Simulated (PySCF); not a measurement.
PySCF job for C7H7, SMILES [CH2]c1ccccc1, multiplicity 2, r2SCAN/def2-TZVP. Geometry optimised at ωB97X-D3(BJ)/def2-SVP.

```python
import numpy as np
from pyscf import gto, scf, dft, lo
from pyscf.data import radii
from pyscf.prop.polarizability import uks as pol

mol = gto.M(
    atom='''
    C     0.00000000   -0.00000001    2.40443664
    C     0.00000000   -0.00000000    0.99386881
    C     0.00000000   -1.21855815    0.25274365
    C     0.00000000   -1.21243316   -1.13452952
    C     0.00000000   -0.00000000   -1.83990237
    C     0.00000000    1.21243315   -1.13452952
    C     0.00000000    1.21855816    0.25274365
    H     0.00000000   -0.93804069    2.96553667
    H     0.00000000    0.93804068    2.96553667
    H     0.00000000   -2.16721613    0.79791951
    H     0.00000000   -2.15991274   -1.68130843
    H     0.00000000    0.00000001   -2.93328357
    H     0.00000000    2.15991276   -1.68130842
    H     0.00000000    2.16721613    0.79791951
    ''',
    basis='def2-TZVP',
    charge=0,
    spin=1,
    max_memory=1600,
    verbose=4,
)
mf = dft.UKS(mol, xc='r2scan').density_fit(auxbasis='def2-universal-jkfit')
mf.grids.level = 4
mf.conv_tol = 1e-10
mf.max_cycle = 100
mf.kernel()
fine, coarse = mf.grids, dft.Grids(mol).set(level=1).build(with_non0tab=True)
for _ in range(3):  # follow internal instabilities
    mf.grids = coarse
    mo, _, stable, _ = mf.stability(return_status=True, nroots=4)
    mf.grids = fine
    if stable:
        break
    mf.kernel(mf.make_rdm1(mo, mf.mo_occ))
mf.analyze()

# [left out here: the lines that compute and print the populations, bond orders and multipoles]
```

It prints:

```
PySCF version 2.14.0

[INPUT] verbose = 4
[INPUT] num. atoms = 14
[INPUT] num. electrons = 49
[INPUT] charge = 0
[INPUT] spin (= nelec alpha-beta = 2S) = 1
[INPUT] symmetry False subgroup None
[INPUT] Mole.unit = angstrom
[INPUT] Symbol           X                Y                Z      unit          X                Y                Z       unit  Magmom
[INPUT]  1 C      0.000000000000  -0.000000010000   2.404436640000 AA    0.000000000000  -0.000000018897   4.543726733469 Bohr   0.0
[INPUT]  2 C      0.000000000000   0.000000000000   0.993868810000 AA    0.000000000000   0.000000000000   1.878139854647 Bohr   0.0
[INPUT]  3 C      0.000000000000  -1.218558150000   0.252743650000 AA    0.000000000000  -2.302741170357   0.477616278223 Bohr   0.0
[INPUT]  4 C      0.000000000000  -1.212433160000  -1.134529520000 AA    0.000000000000  -2.291166616741  -2.143950073034 Bohr   0.0
[INPUT]  5 C      0.000000000000   0.000000000000  -1.839902370000 AA    0.000000000000   0.000000000000  -3.476911575238 Bohr   0.0
[INPUT]  6 C      0.000000000000   1.212433150000  -1.134529520000 AA    0.000000000000   2.291166597844  -2.143950073034 Bohr   0.0
[INPUT]  7 C      0.000000000000   1.218558160000   0.252743650000 AA    0.000000000000   2.302741189254   0.477616278223 Bohr   0.0
[INPUT]  8 H      0.000000000000  -0.938040690000   2.965536670000 AA    0.000000000000  -1.772639997798   5.604052118655 Bohr   0.0
[INPUT]  9 H      0.000000000000   0.938040680000   2.965536670000 AA    0.000000000000   1.772639978901   5.604052118655 Bohr   0.0
[INPUT] 10 H      0.000000000000  -2.167216130000   0.797919510000 AA    0.000000000000  -4.095444938440   1.507849343347 Bohr   0.0
[INPUT] 11 H      0.000000000000  -2.159912740000  -1.681308430000 AA    0.000000000000  -4.081643531559  -3.177212463622 Bohr   0.0
[INPUT] 12 H      0.000000000000   0.000000010000  -2.933283570000 AA    0.000000000000   0.000000018897  -5.543102592986 Bohr   0.0
[INPUT] 13 H      0.000000000000   2.159912760000  -1.681308420000 AA    0.000000000000   4.081643569353  -3.177212444725 Bohr   0.0
[INPUT] 14 H      0.000000000000   2.167216130000   0.797919510000 AA    0.000000000000   4.095444938440   1.507849343347 Bohr   0.0

nuclear repulsion = 259.303805769045
number of shells = 105
number of NR pGTOs = 378
number of NR cGTOs = 259
basis = def2-TZVP
ecp = {}


[settings echo left out]
init E= -271.518516793962
  alpha nocc = 25  HOMO = -0.212380171983884  LUMO = -0.106330180364751
  beta  nocc = 24  HOMO = -0.313908011120312  LUMO = -0.212380171983902

WARN: HOMO -0.212380171983884 >= LUMO -0.212380171983902

cycle= 1 E= -270.787437523249  delta_E= 0.731  |g|= 0.315  |ddm|= 2.15
  alpha nocc = 25  HOMO = -0.104232501705503  LUMO = 0.0344547016499561
  beta  nocc = 24  HOMO = -0.162541299408958  LUMO = -0.0557648317358286
  HOMO = -0.104232501706  LUMO = -0.0557648317358  gap/eV = 1.31887
cycle= 2 E= -270.758735926175  delta_E= 0.0287  |g|= 0.403  |ddm|= 0.581
  alpha nocc = 25  HOMO = -0.164950127384657  LUMO = -0.032788454896032
  beta  nocc = 24  HOMO = -0.238903925250276  LUMO = -0.109123484413377
  HOMO = -0.164950127385  LUMO = -0.109123484413  gap/eV = 1.51912
cycle= 3 E= -270.846551256644  delta_E= -0.0878  |g|= 0.0685  |ddm|= 0.366
  alpha nocc = 25  HOMO = -0.17417603489416  LUMO = -0.0294451016265178
  beta  nocc = 24  HOMO = -0.234399917150399  LUMO = -0.112081168700609
  HOMO = -0.174176034894  LUMO = -0.112081168701  gap/eV = 1.68969
cycle= 4 E= -270.848467549357  delta_E= -0.00192  |g|= 0.0401  |ddm|= 0.0791
  alpha nocc = 25  HOMO = -0.17266102316286  LUMO = -0.0309231408102626
  beta  nocc = 24  HOMO = -0.236519385804996  LUMO = -0.105309896354903
  HOMO = -0.172661023163  LUMO = -0.105309896355  gap/eV = 1.83272
cycle= 5 E= -270.849456031379  delta_E= -0.000988  |g|= 0.0187  |ddm|= 0.0468
  alpha nocc = 25  HOMO = -0.174754715690334  LUMO = -0.0306199942669956
  beta  nocc = 24  HOMO = -0.23610481014791  LUMO = -0.104368387457175
  HOMO = -0.17475471569  LUMO = -0.104368387457  gap/eV = 1.91531
cycle= 6 E= -270.849676165016  delta_E= -0.00022  |g|= 0.0128  |ddm|= 0.026
  alpha nocc = 25  HOMO = -0.175480072216367  LUMO = -0.0300760819855412
  beta  nocc = 24  HOMO = -0.23601829282516  LUMO = -0.102888158680926
  HOMO = -0.175480072216  LUMO = -0.102888158681  gap/eV = 1.97533
cycle= 7 E= -270.849809580629  delta_E= -0.000133  |g|= 0.00515  |ddm|= 0.015
  alpha nocc = 25  HOMO = -0.176030560552263  LUMO = -0.0301597578660768
  beta  nocc = 24  HOMO = -0.236246068692956  LUMO = -0.102075861995178
  HOMO = -0.176030560552  LUMO = -0.102075861995  gap/eV = 2.01241
cycle= 8 E= -270.849846271554  delta_E= -3.67e-05  |g|= 0.00327  |ddm|= 0.0102
  alpha nocc = 25  HOMO = -0.176116652166002  LUMO = -0.0299709399061108
  beta  nocc = 24  HOMO = -0.236194472219789  LUMO = -0.101740977647449
  HOMO = -0.176116652166  LUMO = -0.101740977647  gap/eV = 2.02387
cycle= 9 E= -270.849858923539  delta_E= -1.27e-05  |g|= 0.0013  |ddm|= 0.00499
[...]
pop of  4 C 4dyz      0.00011 | 0.00011
pop of  4 C 4dz^2     0.00033 | 0.00031
pop of  4 C 4dxz      0.00013 | 0.00002
pop of  4 C 4dx2-y2    0.00014 | 0.00014
pop of  4 C 4f-3      0.00020 | 0.00025
pop of  4 C 4f-2      0.00001 | 0.00001
pop of  4 C 4f-1      0.00002 | 0.00002
pop of  4 C 4f+0      0.00042 | 0.00042
pop of  4 C 4f+1      0.00004 | 0.00007
pop of  4 C 4f+2      0.00037 | 0.00038
pop of  4 C 4f+3      0.00015 | 0.00011
pop of  5 C 1s        0.99995 | 0.99995
pop of  5 C 2s        0.48890 | 0.49901
pop of  5 C 3s        0.00189 | 0.00179
pop of  5 C 4s        0.00020 | 0.00022
pop of  5 C 5s        0.00004 | 0.00004
pop of  5 C 2px       0.44027 | 0.55535
pop of  5 C 2py       0.53183 | 0.53806
pop of  5 C 2pz       0.51638 | 0.52411
pop of  5 C 3px       0.00063 | 0.00121
pop of  5 C 3py       0.00206 | 0.00205
pop of  5 C 3pz       0.00239 | 0.00242
pop of  5 C 4px       0.00003 | 0.00003
pop of  5 C 4py       0.00031 | 0.00032
pop of  5 C 4pz       0.00032 | 0.00034
pop of  5 C 3dxy      0.00027 | 0.00021
pop of  5 C 3dyz      0.00044 | 0.00043
pop of  5 C 3dz^2     0.00083 | 0.00079
pop of  5 C 3dxz      0.00069 | 0.00013
pop of  5 C 3dx2-y2    0.00101 | 0.00083
pop of  5 C 4dxy      0.00003 | 0.00003
pop of  5 C 4dyz      0.00034 | 0.00034
pop of  5 C 4dz^2     0.00015 | 0.00015
pop of  5 C 4dxz      0.00004 | 0.00004
pop of  5 C 4dx2-y2    0.00006 | 0.00007
pop of  5 C 4f-3      0.00025 | 0.00023
pop of  5 C 4f-2      0.00001 | 0.00001
pop of  5 C 4f-1      0.00007 | 0.00007
pop of  5 C 4f+0      0.00042 | 0.00043
pop of  5 C 4f+1      0.00008 | 0.00007
pop of  5 C 4f+2      0.00034 | 0.00034
pop of  5 C 4f+3      0.00012 | 0.00010
pop of  6 C 1s        0.99995 | 0.99996
pop of  6 C 2s        0.50615 | 0.49069
pop of  6 C 3s        0.00172 | 0.00184
pop of  6 C 4s        0.00021 | 0.00020
pop of  6 C 5s        0.00004 | 0.00004
pop of  6 C 2px       0.60807 | 0.39054
pop of  6 C 2py       0.53331 | 0.52604
pop of  6 C 2pz       0.52351 | 0.51683
pop of  6 C 3px       0.00200 | 0.00072
pop of  6 C 3py       0.00197 | 0.00202
pop of  6 C 3pz       0.00221 | 0.00215
pop of  6 C 4px       0.00003 | 0.00003
pop of  6 C 4py       0.00034 | 0.00034
pop of  6 C 4pz       0.00036 | 0.00038
pop of  6 C 3dxy      0.00016 | 0.00017
pop of  6 C 3dyz      0.00045 | 0.00043
pop of  6 C 3dz^2     0.00076 | 0.00086
pop of  6 C 3dxz      0.00029 | 0.00037
pop of  6 C 3dx2-y2    0.00070 | 0.00105
pop of  6 C 4dxy      0.00005 | 0.00005
pop of  6 C 4dyz      0.00034 | 0.00033
pop of  6 C 4dz^2     0.00020 | 0.00019
pop of  6 C 4dxz      0.00005 | 0.00003
pop of  6 C 4dx2-y2    0.00009 | 0.00008
pop of  6 C 4f-3      0.00018 | 0.00025
pop of  6 C 4f-2      0.00001 | 0.00001
pop of  6 C 4f-1      0.00007 | 0.00008
pop of  6 C 4f+0      0.00042 | 0.00041
pop of  6 C 4f+1      0.00006 | 0.00009
pop of  6 C 4f+2      0.00031 | 0.00032
pop of  6 C 4f+3      0.00012 | 0.00010
pop of  7 H 1s        0.42291 | 0.44692
pop of  7 H 2s        0.00236 | 0.00259
pop of  7 H 3s        0.00125 | 0.00112
pop of  7 H 2px       0.00043 | 0.00004
pop of  7 H 2py       0.00024 | 0.00032
pop of  7 H 2pz       0.00012 | 0.00015
pop of  8 H 1s        0.42291 | 0.44692
pop of  8 H 2s        0.00236 | 0.00259
pop of  8 H 3s        0.00125 | 0.00112
pop of  8 H 2px       0.00043 | 0.00004
pop of  8 H 2py       0.00024 | 0.00032
pop of  8 H 2pz       0.00012 | 0.00015
pop of  9 H 1s        0.43287 | 0.44187
pop of  9 H 2s        0.00241 | 0.00248
pop of  9 H 3s        0.00123 | 0.00119
pop of  9 H 2px       0.00020 | 0.00011
pop of  9 H 2py       0.00028 | 0.00031
pop of  9 H 2pz       0.00010 | 0.00011
pop of  10 H 1s        0.43768 | 0.43265
pop of  10 H 2s        0.00263 | 0.00259
pop of  10 H 3s        0.00121 | 0.00124
pop of  10 H 2px       0.00011 | 0.00016
pop of  10 H 2py       0.00029 | 0.00028
pop of  10 H 2pz       0.00012 | 0.00011
pop of  11 H 1s        0.43032 | 0.44015
pop of  11 H 2s        0.00254 | 0.00264
pop of  11 H 3s        0.00125 | 0.00120
pop of  11 H 2px       0.00027 | 0.00008
pop of  11 H 2py       0.00003 | 0.00003
pop of  11 H 2pz       0.00034 | 0.00039
pop of  12 H 1s        0.43768 | 0.43265
pop of  12 H 2s        0.00263 | 0.00259
pop of  12 H 3s        0.00121 | 0.00124
pop of  12 H 2px       0.00011 | 0.00016
pop of  12 H 2py       0.00029 | 0.00028
pop of  12 H 2pz       0.00012 | 0.00011
pop of  13 H 1s        0.43287 | 0.44187
pop of  13 H 2s        0.00241 | 0.00248
pop of  13 H 3s        0.00123 | 0.00119
pop of  13 H 2px       0.00020 | 0.00011
pop of  13 H 2py       0.00028 | 0.00031
pop of  13 H 2pz       0.00010 | 0.00011
In total            25.00000 | 24.00000
 [note: PySCF takes these on meta-Lowdin orbitals]
 ** Mulliken atomic charges   ( Nelec_alpha | Nelec_beta ) **
charge of  0C =     -0.25434  (     3.50448      2.74986 )
charge of  1C =      0.01728  (     2.90319      3.07953 )
charge of  2C =     -0.12074  (     3.18414      2.93660 )
charge of  3C =     -0.11954  (     2.99036      3.12918 )
charge of  4C =     -0.12170  (     3.19565      2.92605 )
charge of  5C =     -0.11954  (     2.99036      3.12918 )
charge of  6C =     -0.12074  (     3.18414      2.93660 )
charge of  7H =      0.12154  (     0.42731      0.45114 )
charge of  8H =      0.12154  (     0.42731      0.45114 )
charge of  9H =      0.11682  (     0.43710      0.44608 )
charge of  10H =      0.12093  (     0.44204      0.43703 )
charge of  11H =      0.12075  (     0.43476      0.44449 )
charge of  12H =      0.12093  (     0.44204      0.43703 )
charge of  13H =      0.11682  (     0.43710      0.44608 )
Dipole moment(X, Y, Z, Debye):  0.00000, -0.00000, -0.07837
Mulliken charges [-0.2997  0.2463 -0.2182 -0.0877 -0.1334 -0.0877 -0.2182  0.1262  0.1262
  0.1043  0.1112  0.115   0.1112  0.1043] spin [ 0.8835 -0.2985  0.3006 -0.2037  0.342  -0.2037  0.3006 -0.0458 -0.0458
 -0.0115  0.0055 -0.0174  0.0055 -0.0115]
lowdin charges [-0.1301 -0.2045 -0.0979 -0.147  -0.1392 -0.147  -0.0979  0.12    0.12
  0.1458  0.1447  0.1427  0.1447  0.1458] spin [ 0.6198 -0.0114  0.1631 -0.0565  0.1861 -0.0565  0.1631 -0.0024 -0.0024
 -0.0015  0.0007 -0.0014  0.0007 -0.0015]
meta_lowdin charges [-0.2543  0.0173 -0.1207 -0.1195 -0.1217 -0.1195 -0.1207  0.1215  0.1215
  0.1168  0.1209  0.1208  0.1209  0.1168] spin [ 0.7546 -0.1763  0.2475 -0.1388  0.2696 -0.1388  0.2475 -0.0238 -0.0238
 -0.009   0.005  -0.0097  0.005  -0.009 ]
bond order C1-C2: Mayer 1.226, Wiberg (Lowdin) 1.590
bond order C1-C3: Mayer 0.044, Wiberg (Lowdin) 0.241
bond order C2-C3: Mayer 1.225, Wiberg (Lowdin) 1.368
bond order C2-C4: Mayer -0.001, Wiberg (Lowdin) 0.222
bond order C3-C4: Mayer 1.478, Wiberg (Lowdin) 1.643
bond order C3-C5: Mayer 0.053, Wiberg (Lowdin) 0.250
bond order C4-C5: Mayer 1.352, Wiberg (Lowdin) 1.554
bond order C2-C6: Mayer -0.001, Wiberg (Lowdin) 0.222
bond order C4-C6: Mayer 0.019, Wiberg (Lowdin) 0.232
bond order C5-C6: Mayer 1.352, Wiberg (Lowdin) 1.554
bond order C1-C7: Mayer 0.044, Wiberg (Lowdin) 0.241
bond order C2-C7: Mayer 1.225, Wiberg (Lowdin) 1.368
bond order C3-C7: Mayer 0.025, Wiberg (Lowdin) 0.203
bond order C5-C7: Mayer 0.053, Wiberg (Lowdin) 0.250
bond order C6-C7: Mayer 1.478, Wiberg (Lowdin) 1.643
bond order C1-H8: Mayer 0.967, Wiberg (Lowdin) 0.909
bond order C1-H9: Mayer 0.967, Wiberg (Lowdin) 0.909
bond order C3-H10: Mayer 0.971, Wiberg (Lowdin) 0.823
bond order C4-H11: Mayer 0.964, Wiberg (Lowdin) 0.827
bond order C5-H12: Mayer 0.964, Wiberg (Lowdin) 0.833
bond order C6-H13: Mayer 0.964, Wiberg (Lowdin) 0.827
bond order C7-H14: Mayer 0.971, Wiberg (Lowdin) 0.823
dipole / D [ 0.     -0.     -0.0784] traceless quadrupole (Buckingham) / D A [[-9.0717  0.     -0.    ]
 [ 0.      4.8266  0.    ]
 [-0.      0.      4.2451]]
ESP charges [-0.6221  0.4623 -0.311  -0.1114 -0.1591 -0.1114 -0.311   0.2097  0.2097
  0.163   0.1402  0.138   0.1402  0.163 ]
Isotropic polarizability 82.5209716376
Polarizability anisotropy 62.5337307433
```

The calculation finished and met its thresholds.
